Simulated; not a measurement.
Geometry optimisation of C2H9BGe (`CC[BH][GeH3]`).

```yaml
crystal:
  periodic: [false, false, false]
  atoms:
    - {symbol: C, position_ang: [-1.140294, 1.160102, -0.359737]}
    - {symbol: C, position_ang: [-0.162569, 0.979488, 0.805324]}
    - {symbol: B, position_ang: [0.875197, -0.185240, 0.796953]}
    - {symbol: Ge, position_ang: [0.848481, -1.710365, -0.612138]}
    - {symbol: H, position_ang: [-1.724727, 0.234834, -0.546223]}
    - {symbol: H, position_ang: [-1.865777, 1.979777, -0.179293]}
    - {symbol: H, position_ang: [-0.601696, 1.396420, -1.301032]}
    - {symbol: H, position_ang: [-0.716006, 0.766150, 1.762127]}
    - {symbol: H, position_ang: [0.363364, 1.931074, 1.060357]}
    - {symbol: H, position_ang: [1.711273, -0.215792, 1.685814]}
    - {symbol: H, position_ang: [1.048655, -1.135910, -2.048426]}
    - {symbol: H, position_ang: [-0.539130, -2.423180, -0.643049]}
    - {symbol: H, position_ang: [1.923629, -2.812159, -0.405779]}
basis:
  gaussian: {orbitals: def2-TZVP}
hamiltonian: {xc: pbe0, dispersion: d4}
relax: {f_tol: 0.005, max_steps: 150}
```

```sh
$ dft run in.yaml --threads 4 --pin off --events-out ev --progress --plain --max-ram 10444MiB
```

Shortened log:

```
Functional definition: PBE0
mean field -59404.63269499 eV, -2183.0799856346 hartree, gradient 3.8e-5 eV, S^2 0.000000; 0 other end points of the search recorded, 0 dependent functions left out
relax step   1: F+E_penalty+E_count = -59404.83405108 eV  Δ(F+E_penalty+E_count) = +0.000e0 eV  max|allowed force component| = 4.759e-1 eV/Å  Δτ_max = 0.0000 Å  (27 SCF iters, accepted)
mean field -59404.66996561 eV, -2183.0813553047 hartree, gradient 2.0e-5 eV, S^2 0.000000; 0 other end points of the search recorded, 0 dependent functions left out
relax step   2: F+E_penalty+E_count = -59404.87239562 eV  Δ(F+E_penalty+E_count) = -3.834e-2 eV  max|allowed force component| = 1.675e-1 eV/Å  Δτ_max = 0.0278 Å  (30 SCF iters, accepted)
mean field -59404.67256272 eV, -2183.0814507466 hartree, gradient 2.0e-5 eV, S^2 0.000000; 0 other end points of the search recorded, 0 dependent functions left out
relax step   3: F+E_penalty+E_count = -59404.87516381 eV  Δ(F+E_penalty+E_count) = -2.768e-3 eV  max|allowed force component| = 3.533e-2 eV/Å  Δτ_max = 0.0083 Å  (31 SCF iters, accepted)
mean field -59404.67262602 eV, -2183.0814530730 hartree, gradient 2.0e-5 eV, S^2 0.000000; 0 other end points of the search recorded, 0 dependent functions left out
relax step   4: F+E_penalty+E_count = -59404.87523938 eV  Δ(F+E_penalty+E_count) = -7.557e-5 eV  max|allowed force component| = 2.640e-2 eV/Å  Δτ_max = 0.0081 Å  (31 SCF iters, accepted)
mean field -59404.67271894 eV, -2183.0814564876 hartree, gradient 2.0e-5 eV, S^2 0.000000; 0 other end points of the search recorded, 0 dependent functions left out
relax step   5: F+E_penalty+E_count = -59404.87532291 eV  Δ(F+E_penalty+E_count) = -8.353e-5 eV  max|allowed force component| = 1.462e-2 eV/Å  Δτ_max = 0.0073 Å  (31 SCF iters, accepted)
mean field -59404.67275589 eV, -2183.0814578456 hartree, gradient 2.0e-5 eV, S^2 0.000000; 0 other end points of the search recorded, 0 dependent functions left out
relax step   6: F+E_penalty+E_count = -59404.87535911 eV  Δ(F+E_penalty+E_count) = -3.620e-5 eV  max|allowed force component| = 9.222e-3 eV/Å  Δτ_max = 0.0034 Å  (31 SCF iters, accepted)
mean field -59404.67277176 eV, -2183.0814584287 hartree, gradient 2.0e-5 eV, S^2 0.000000; 0 other end points of the search recorded, 0 dependent functions left out
relax step   7: F+E_penalty+E_count = -59404.87537281 eV  Δ(F+E_penalty+E_count) = -1.370e-5 eV  max|allowed force component| = 2.812e-3 eV/Å  Δτ_max = 0.0035 Å  (31 SCF iters, accepted)
mean field -59404.67277176 eV, -2183.0814584287 hartree, gradient 2.0e-5 eV, S^2 0.000000; 1 other end points of the search recorded, 0 dependent functions left out
Total energy: -59404.87540832 eV, -2183.0889051849 hartree
Atom 0 at    -1.129171     1.146711    -0.353027 Å, force    -0.000550     0.001188     0.001679 eV/Å
Atom 1 at    -0.164788     0.974817     0.811419 Å, force     0.000460    -0.002088    -0.002812 eV/Å
Atom 2 at     0.866466    -0.183383     0.790457 Å, force    -0.000359    -0.000977    -0.001546 eV/Å
Atom 3 at     0.837272    -1.700374    -0.617787 Å, force     0.000764     0.000625     0.000588 eV/Å
Atom 4 at    -1.701861     0.233204    -0.532452 Å, force     0.000037    -0.000339     0.001083 eV/Å
Atom 5 at    -1.843651     1.954191    -0.176806 Å, force    -0.000697     0.000260    -0.000924 eV/Å
Atom 6 at    -0.593029     1.378293    -1.276668 Å, force     0.000699     0.000049     0.000748 eV/Å
Atom 7 at    -0.721475     0.778402     1.747613 Å, force    -0.000296     0.001014     0.000510 eV/Å
Atom 8 at     0.357585     1.913790     1.042123 Å, force    -0.000434     0.000507     0.000071 eV/Å
Atom 9 at     1.694478    -0.212465     1.657784 Å, force     0.000609    -0.000077     0.001040 eV/Å
Atom 10 at     1.050309    -1.126751    -2.035114 Å, force     0.000360     0.000085    -0.000256 eV/Å
Atom 11 at    -0.536400    -2.404203    -0.645111 Å, force    -0.000438    -0.000161    -0.000299 eV/Å
Atom 12 at     1.904666    -2.787033    -0.397533 Å, force    -0.000155    -0.000084     0.000117 eV/Å
Dipole moment:    -0.098235     0.243091     0.139651 e Å
```

Run time 28 s (4 threads of an Arm Neoverse V1 on a shared host); peak host memory 0.51 GiB.
